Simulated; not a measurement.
`C[SiH](N)[SeH]` → `NC([SiH3])[SeH]`  (isomerisation)

Gas-phase electronic energies from the program, PBE0-D4/def2-TZVP geometries. CCSD(T)/CBS is the MP2 limit (def2-TZVPP, def2-QZVPP) plus CCSD(T) − MP2 in def2-TZVPP, frozen cores. For Se outer-core shells are correlated without core-valence functions, which leaves a few kJ/mol of doubt a bond. Scalar relativity is left out up to krypton. Each species was taken in one conformer, which may not be the lowest.

```json
{"level": "HF/def2-TZVPP", "ΔE (kcal/mol)": "64.8"}
{"level": "CCSD/CBS(def2)", "ΔE (kcal/mol)": "63.4"}
```

**Question.** What does CCSD(T)/CBS give? (An estimate is asked.)

**Answer.** The program gave: +62.6 kcal/mol. The listed levels differ from it by 2.2, 0.8 kcal/mol.

Largest T1 diagnostic among the species: 0.010.

In def2-TZVPP, CCSD(T) changes the Hartree–Fock value by −4.0 kcal/mol (the triples alone add −0.9 kcal/mol) and MP2 changes it by −1.8 kcal/mol. From PBE to PBE0 (25 % exact exchange), in def2-TZVPP and without D4, ΔE moves by +2.5 kcal/mol.

CCSD(T)/CBS has its own doubt, a few kJ/mol and more with outer-core shells, so smaller differences from it don't rank the levels.

Wall-clock times of runs on species here (11 atoms): PBE0-D4/def2-TZVPP single point (2 runs), 3.1 to 3.6 s each; CCSD(T)/def2-TZVPP single point (2 runs), 2.7 to 3 min each. They ran on 4 threads of Arm Neoverse V1 or Arm Neoverse V2. The hosts were shared, so the times are rough. The program was a development build.
